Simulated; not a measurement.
Results of a calculation; reference values are marked as such.
Sg IV, configuration [Rn] 5f14 6d3.

Level of theory: scalar-relativistic Kohn-Sham, r2SCAN, spin-polarised, spherical densities, finite nucleus; open shells are filled with parallel spins first (spin-orbit coupling, left out, can overturn this in heavy ions); meta-GGA in the generalised Kohn-Sham scheme; Fermi nuclear charge, rms radius 5.97 fm (estimated from 0.836 A^(1/3) + 0.57 fm) (a radial shooting solver on a logarithmic mesh with Libxc functionals).

Energy parts (eV):
| part | energy |
|---|---|
| total | -1100908.58 |
| kinetic | 1394837.14 |
| electron-nucleus | -2875518.74 |
| Hartree | 396462.24 |
| exchange-correlation | -16689.23 |

Orbitals (lengths in bohr, moments of r in powers of bohr; r(max) is where P^2 peaks):
| orbital | occ. | eigenvalue (eV) | <r> | r(max) |
|---|---|---|---|---|
| 1s down | 1 | -165898.4 | 0.01087 | 0.006074 |
| 1s up | 1 | -165898.4 | 0.01087 | 0.006074 |
| 2s up | 1 | -32948.58 | 0.04557 | 0.03812 |
| 2s down | 1 | -32948.46 | 0.04557 | 0.03812 |
| 2p up | 3 | -25684.04 | 0.04465 | 0.03432 |
| 2p down | 3 | -25683.93 | 0.04465 | 0.03432 |
| 3s up | 1 | -8724.626 | 0.1183 | 0.1093 |
| 3s down | 1 | -8724.625 | 0.1183 | 0.1093 |
| 3p up | 3 | -6763.818 | 0.1262 | 0.1160 |
| 3p down | 3 | -6763.814 | 0.1262 | 0.1160 |
| 3d up | 5 | -5425.901 | 0.1160 | 0.09582 |
| 3d down | 5 | -5425.845 | 0.1160 | 0.09582 |
| 4s up | 1 | -2436.507 | 0.2529 | 0.2424 |
| 4s down | 1 | -2436.445 | 0.2529 | 0.2424 |
| 4p up | 3 | -1798.930 | 0.2792 | 0.2664 |
| 4p down | 3 | -1798.889 | 0.2792 | 0.2664 |
| 4d up | 5 | -1286.656 | 0.2884 | 0.2690 |
| 4d down | 5 | -1286.594 | 0.2884 | 0.2690 |
| 4f up | 7 | -790.0411 | 0.2763 | 0.2286 |
| 4f down | 7 | -789.9780 | 0.2762 | 0.2286 |
| 5s up | 1 | -612.9743 | 0.5077 | 0.4887 |
| 5s down | 1 | -612.7603 | 0.5077 | 0.4887 |
| 5p up | 3 | -406.1824 | 0.5802 | 0.5521 |
| 5p down | 3 | -406.0232 | 0.5804 | 0.5522 |
| 5d up | 5 | -224.8695 | 0.6620 | 0.6103 |
| 5d down | 5 | -224.7558 | 0.6619 | 0.6104 |
| 6s up | 1 | -120.3844 | 1.087 | 1.002 |
| 6s down | 1 | -119.6090 | 1.079 | 0.9994 |
| 6p up | 3 | -69.8776 | 1.365 | 1.221 |
| 6p down | 3 | -67.9200 | 1.345 | 1.211 |
| 5f up | 7 | -58.3196 | 0.8626 | 0.7020 |
| 5f down | 7 | -57.9039 | 0.8547 | 0.7015 |
| 7s up | 0 | -30.3286 | 2.522 | 2.312 |
| 6d up | 3 | -30.1321 | 1.955 | 1.653 |
| 7s down | 0 | -26.9338 | 2.587 | 2.333 |
| 6d down | 0 | -26.8907 | 1.949 | 1.620 |
| 7p up | 0 | -19.8365 | 3.289 | 3.026 |

The highest occupied level is 6d up at -30.132 eV. The configuration is held as typed, so some empty levels lie below it. The electron density at the nucleus is 2.34e+07 e/bohr^3 (large components only). The density falls to 0.001 e/bohr^3 at r = 3.60 bohr. Spin moment in Bohr magnetons: 3.

Cost: the run behind this took 0.27 s of wall time on one thread (processor not recorded).
